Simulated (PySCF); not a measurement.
Consider `B1C=CC=C1` (C4H5B). Non-hydrogen atoms are numbered in `[BH:1]1[CH:2]=[CH:3][CH:4]=[CH:5]1`.

Computed at PBE0-D3(BJ)/ma-def2-TZVP // GFN2-xTB with PySCF (density fitting, grid level 2). Zero-point and thermal terms (298.15 K, 1 bar) come from unscaled GFN2-xTB harmonic frequencies, with soft modes damped to free rotors in the entropy.

(1) What are the vertical and the adiabatic ionisation energy for forming the radical cation?

(2) Where does the unpaired spin of the relaxed radical cation sit?

(3) What are the vertical and the adiabatic electron affinity for forming the radical anion?

(4) Where does the unpaired spin of the relaxed radical anion sit?

(5) How far is −ε(HOMO) from the vertical value by ΔSCF?

Results:

(1) 8.67 eV vertical and 8.43 eV adiabatic, the latter with zero-point energy.

(2) C5 (alkene carbon) 0.44, C2 (alkene carbon) 0.44, C3 (alkene carbon) 0.09, C4 (alkene carbon) 0.09 (intrinsic atomic orbital populations).

(3) 1.12 eV vertical and 1.28 eV adiabatic, the latter with zero-point energy.

(4) B1 (boron) 0.50, C3 (alkene carbon) 0.20, C4 (alkene carbon) 0.19 (intrinsic atomic orbital populations).

(5) −ε(HOMO) = 6.58 eV, which is 2.09 eV below the ΔSCF value.

The PySCF run behind this (10 atoms in its input) took 61 s of wall time on one thread of Arm Neoverse V2, with a peak memory of 0.65 GiB. The host was shared with other jobs.
